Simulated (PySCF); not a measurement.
Atom-mapped SMILES (the numbers label the heavy atoms): `[F:1][C:2]([F:3])([F:4])[Br:5]`.

Geometry: PBE0-D3(BJ)/def2-SVP; GIAO absolute shieldings from PySCF 2.14.0 with density-fitted response routines, gas phase, non-relativistic, averaged over equivalent atoms.

At PBE0/6-31G* (88 basis functions, 5.5 s wall time on 1 thread of an Arm Neoverse V1, shared host):
| atoms | σ (ppm) |
| --- | --- |
| F1/F3/F4 | 219.7 |
| C2 | 61.1 |
| Br5 | 1873.5 |

**Question.** Estimate the result of repeating the calculation with PBE0/def2-TZVP.

**Answer.** 
```json
{"atoms": "F1/F3/F4", "σ at PBE0/def2-TZVP": "198.9", "change": "-20.8"}
{"atoms": "C2", "σ at PBE0/def2-TZVP": "43.8", "change": "-17.3"}
{"atoms": "Br5", "σ at PBE0/def2-TZVP": "1782.7", "change": "-90.8"}
```

The largest change is at Br5 (bromine bonded to C). Cost: 172 basis functions, 12 s wall time on 1 thread of an Arm Neoverse V1, shared host.

Spin–orbit coupling is missing: it shields a carbon bonded to bromine, so the measured shift of such a carbon is lower than the computed one.
